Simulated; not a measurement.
Compare A (`C[C@@H]1[O][Ge@@H]1[OH]`) with its isomer B (`C[O][Ge][O]C`).

Program: an electronic-structure code. Geometries: PBE0-D4/def2-TZVP. ΔE: electronic, gas phase. CBS: MP2 limit from def2 TZ/QZ plus the TZ coupled-cluster correction, frozen cores. Functionals use def2-TZVPP. B3LYP here is the variant with VWN-RPA as its local correlation; programs differ in this. For Ge outer-core shells are correlated without core-valence functions, which leaves a few kJ/mol of doubt a bond. Scalar relativity is left out up to krypton. Each species was taken in one conformer, which may not be the lowest.

A:

Z-matrix (Å, degrees):
```
C
C 1 1.498
H 1 1.095 2 109.6
H 1 1.092 2 112.2 3 119.4
H 1 1.093 2 110.7 3 -119.4
O 2 1.450 1 115.3 3 -65.8
Ge 2 1.899 1 123.6 3 -140.3
H 2 1.093 1 113.3 3 66.0
O 7 1.766 2 122.4 1 12.0
H 7 1.521 2 130.4 1 -165.9
H 9 0.961 7 112.1 2 16.5
```

B:

```xyz
11

C     0.301   -0.782    2.009
O     1.339   -0.996    1.077
Ge    1.412   -0.497   -0.620
O    -0.186    0.316   -0.709
C    -0.640    0.913   -1.899
H    -0.035   -1.748    2.398
H     0.685   -0.191    2.846
H    -0.550   -0.260    1.567
H    -0.821    1.979   -1.734
H     0.076    0.814   -2.727
H    -1.582    0.450   -2.210
```

Which isomer does CCSD(T)/CBS put lower? Give the gap. (Estimate.)

Computed: B, by 88.0 kJ/mol.

Give E(B) − E(A) in kJ/mol with B2PLYP, PBE0-D4, B3LYP-D4, HF/def2-TZVPP, r2SCAN-D4, ωB97M-V, CCSD/def2-TZVPP. (An estimate is asked.)

The calculation gave: B2PLYP -105.0, PBE0-D4 -89.7, B3LYP-D4 -121.1, HF/def2-TZVPP -126.1, r2SCAN-D4 -85.6, ωB97M-V -104.0, CCSD/def2-TZVPP -89.2. None reverses the order clearly.

Largest T1 diagnostic: 0.015.

From PBE to PBE0 (25 % exact exchange), in def2-TZVPP and without D4, E(B) − E(A) moves by +4.6 kJ/mol. In def2-TZVPP, CCSD(T) changes the Hartree–Fock value by +42.7 kJ/mol (the triples alone add +5.8 kJ/mol) and MP2 changes it by +54.2 kJ/mol.

Wall times of runs on species here (11 atoms): PBE0-D4/def2-TZVPP single point (2 runs), 2.3 to 3.1 s each; r2SCAN-D4/def2-TZVPP single point (2 runs), 3.2 to 4.6 s each; B97M-V/def2-TZVPP single point, 5.5 s; wB97M-V/def2-TZVPP single point (2 runs), 7.5 to 12 s each; PBE0-D4/def2-TZVP vibrational analysis, 2 min; CCSD(T)/def2-TZVPP single point (2 runs), 2.3 to 4.5 min each. They ran on 4 threads of Arm Neoverse V2 (where recorded). Some hosts were shared, so the times are rough. The program was a development build.
